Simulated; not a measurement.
An input meant for V₂B₂ (charge 0, triplet).

```yaml
crystal:
  periodic: [false, false, false]
  atoms:
    - {symbol: V, position_ang: [-0.909173, 0.060500, -0.869765]}
    - {symbol: V, position_ang: [-0.635477, -0.870923, 0.651323]}
    - {symbol: B, position_ang: [0.423836, 0.960763, 0.512371]}
    - {symbol: B, position_ang: [1.120814, -0.150340, -0.293929]}
basis:
  gaussian: {orbitals: def2-SVPD, fitting: {mean_field: cc-pVTZ-jkfit}, nuclear_model: gaussian}
magnetization: {spin_polarized: true, initial_magnetization: 2}
hamiltonian: {xc: {name: CCSD(T)}}
scf: {omitted_lower_state_checks: [starts]}
output: {forces: true}
```

```sh
$ dft run in.yaml --threads 4 --pin off --events-out ev --progress --plain --max-ram 3916MiB
```

Shortened log:

```
Error: YAML parse error: error: line 11 column 19: hamiltonian.xc: no functional is named "CCSD(T)"; the names, which are not case-sensitive, are SVWN5, SPW92, PBE, PBE0, PBEsol, revPBE, revPBE0, RPBE, rPW86-PBE, HSE06, wPBEh, LC-wPBE, HISS, HF, BLYP, B3LYP, B3LYP5, BHLYP, CAM-B3LYP, r2SCAN, r2SCANh, r2SCAN0, r2SCAN50, B97, wB97, wB97X, wB97X-V, B97M-V, wB97M-V, B2PLYP, B2GP-PLYP, PBE0-DH, PBE-QIDH
 9 |   gaussian: {orbitals: def2-SVPD, fitting: {mean_field: cc-pVTZ-jkfit}, nuclear_mod…
10 | magnetization: {spin_polarized: true, initial_magnetization: 2}
11 | hamiltonian: {xc: {name: CCSD(T)}}
12 | scf: {omitted_lower_state_checks: [starts]}
13 | output: {forces: true}
```

What is wrong with this run?

The method's name isn't one that the program takes here. The input was rejected before any iteration.

Run time: the calculation behind this (4 atoms in its input) lasted 0.05 s of wall time on 4 threads of AMD EPYC 9R45. The host was shared, and the program was a development build.
